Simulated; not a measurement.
Results of a calculation; reference values are marked as such.
Task: Coulomb parameter of the 5d shell of the platinum ion Pt3+ in the model configuration [Xe] 4f14 5d5.5 6s1.5, as a second difference U = [E(n + 0.5) + E(n - 0.5) - 2 E(n)] / (0.5)^2 with all orbitals relaxed. "Bare": the charge of the atom changes with n. "Screened": the 6s shell takes up the change at fixed total charge, which measures U(5d,5d) + U(6s,6s) - 2 U(5d,6s). Level of theory: scalar-relativistic Kohn-Sham, r2SCAN, spin-unpolarised, spherical densities, finite nucleus; meta-GGA in the generalised Kohn-Sham scheme; Fermi nuclear charge, rms radius 5.427 fm (a radial shooting solver on a logarithmic mesh with Libxc functionals). Estimate both.

Result: U(bare) = 13.790 eV, U(screened by 6s) = 1.040 eV, against the Slater integral F0(5d,5d) = 17.069 eV with frozen orbitals.

Timing: 5 timed runs behind this needed 0.1 to 0.11 s of wall time each (median 0.1 s), on one thread (processor not recorded).
